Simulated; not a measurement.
`S=C=CBBr` + HBr → `BrBBr` + `C=C=S`  (ligand exchange at a B–C bond)

Program: an electronic-structure code. Geometries: PBE0-D4/def2-TZVP. ΔE: electronic, gas phase. CCSD(T)/CBS adds triple-zeta CCSD(T) − MP2 to the extrapolated MP2 energy (def2 sets, frozen cores). This one scheme is used for every species. DFT in def2-TZVPP. For Br outer-core shells are correlated without core-valence functions, which leaves a few kJ/mol of doubt a bond. Scalar relativity is left out up to krypton. One conformer a species, not always the lowest.

`S=C=CBBr`:

```xyz
7

S     1.710   -0.679    2.227
C     0.713   -0.643    1.055
C    -0.133   -0.578    0.047
B    -0.330    0.753   -0.646
Br   -1.550    0.888   -2.114
H    -0.657   -1.483   -0.249
H     0.246    1.741   -0.319
```

HBr:

Z-matrix (Å, degrees):
```
Br
H 1 1.420
```

`BrBBr`:

```xyz
4

Br   -0.626   -1.630    0.497
B    -0.115    0.120   -0.007
Br    1.679    0.537   -0.435
H    -0.937    0.973   -0.054
```

`C=C=S`:

```xyz
5

C     0.338   -0.353    0.367
C    -0.383    0.399   -0.416
S    -1.241    1.294   -1.348
H     1.050   -1.057   -0.047
H     0.236   -0.284    1.444
```

Problem. Is it downhill or uphill in electronic energy at CCSD(T)/CBS, and by how much? (Estimate.)

Solution. The program gave: Downhill: ΔE = -13.3 kJ/mol.

Problem. What do these levels give: BHLYP-D4, r2SCAN0, CAM-B3LYP, RPA@PBE/def2-TZVPP, HF/def2-SVP, CCSD/CBS(def2)? (Best estimate.)

Solution. Computed: BHLYP-D4 -8.7, r2SCAN0 -8.2, CAM-B3LYP -8.5, RPA@PBE/def2-TZVPP -8.6, HF/def2-SVP -12.6, CCSD/CBS(def2) -15.6 kJ/mol.

Largest T1 diagnostic among the species: 0.017.

Leaving LDA and LC-ωPBE aside and taking each functional with its dispersion term where it has one, the values, not all of them listed here, spread over 9.1 kJ/mol, from ωB97X-V to B97M-V. LDA lies +5.4 kJ/mol from PBE without D4. In def2-TZVPP, CCSD(T) changes the Hartree–Fock value by +4.0 kJ/mol (the triples alone add +2.4 kJ/mol) and MP2 changes it by +8.4 kJ/mol.

Wall times of runs on species here (2 to 7 atoms): PBE0-D4/def2-TZVPP single point (4 runs), 0.5 to 2.7 s each; BHLYP-D4/def2-TZVPP single point (4 runs), 0.4 to 2.8 s each; CCSD(T)/def2-SVP single point (4 runs), 0.35 to 4.5 s each; B97M-V/def2-TZVPP single point (4 runs), 1.4 to 7.5 s each; PBE0-D4/def2-TZVP relaxation (4 runs), 2.5 to 29 s each; PBE0-D4/def2-TZVP vibrational analysis (4 runs), 3.5 s to 1.7 min each. They ran on 2 to 4 threads of AMD EPYC 7R13 or Arm Neoverse V1. The hosts were shared, so the times are rough. The program was a development build.
